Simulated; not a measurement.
Reactions of `CSS[SiH3]`.

Calculated with an electronic-structure code (gas phase, PBE0-D4/def2-TZVP geometries, no zero-point term in ΔE). CCSD(T)/CBS is the MP2 limit (def2-TZVPP, def2-QZVPP) plus CCSD(T) − MP2 in def2-TZVPP, frozen cores. This one scheme is used for every species. Functionals use def2-TZVPP. B3LYP here is the variant with VWN-RPA as its local correlation; programs differ in this. def2 core potentials past Kr. For As, Ga, Ge, In outer-core shells are correlated without core-valence functions, which leaves a few kJ/mol of doubt a bond. Scalar relativity is left out up to krypton. Each species was taken in one conformer, which may not be the lowest.

| reaction | CCSD(T)/CBS(def2) (kcal/mol) |
| --- | --- |
| `CSS[SiH3]` + `C1=CCCCC1` → `CC1=CCCCC1` + `[SiH3]SS` | -2.1 |
| `CSS[SiH3]` + `CC(N)[SiH2]N` → `N[SiH2]C(N)[SiH3]` + `CSSC` | 16.2 |
| `CSS[SiH3]` + `CCBO` → `OBC[SiH3]` + `CSSC` | ? |
| `CSS[SiH3]` + `BNC` → `BN(C)[SiH3]` + `CSS` | 5.6 |
| `CSS[SiH3]` + `[OH][GeH]([SiH3])[SH]` → `[OH][GeH]([SiH3])[SiH3]` + `CSSS` | ? |
| `CSS[SiH3]` + `[OH][GaH][F]` → `[F][GaH][O][SiH3]` + `CSS` | -10.6 |
| `CSS[SiH3]` + `O[Si]F` → `F[Si]O[SiH3]` + `CSS` | -9.1 |
| `CSS[SiH3]` + NH₃ → `N[SiH3]` + `CSS` | 4.4 |
| `CSS[SiH3]` + `C[AsH][SiH3]` → `C[As](C)[SiH3]` + `[SiH3]SS` | -2.4 |
| `CSS[SiH3]` + `[OH][In]([F])[SH]` → `[F][In]([SH])[O][SiH3]` + `CSS` | ? |

**Question.** Fill in the missing values. (An estimate is asked.)

**Answer.** The calculation gave: `CSS[SiH3]` + `CCBO` → `OBC[SiH3]` + `CSSC`: +8.4 kcal/mol; `CSS[SiH3]` + `[OH][GeH]([SiH3])[SH]` → `[OH][GeH]([SiH3])[SiH3]` + `CSSS`: +29.6 kcal/mol; `CSS[SiH3]` + `[OH][In]([F])[SH]` → `[F][In]([SH])[O][SiH3]` + `CSS`: -9.8 kcal/mol.

Largest T1 diagnostic: 0.016, for `[OH][In]([F])[SH]`.

Wall-clock times of runs on species here (4 to 19 atoms): PBE0-D4/def2-TZVPP single point (25 runs), 0.46 to 14 s each on 2 to 4 threads, plus one NVIDIA H100 GPU for 3 of the runs; PBE0-D4/def2-TZVP vibrational analysis (20 runs), 7.5 s to 9.3 min each on 2 to 4 threads, plus one NVIDIA H100 GPU for 2 of the runs. They ran on various AMD EPYC, Arm Neoverse and Intel Xeon processors (where recorded). Some hosts and some GPUs were shared with other jobs. The program was a development build.
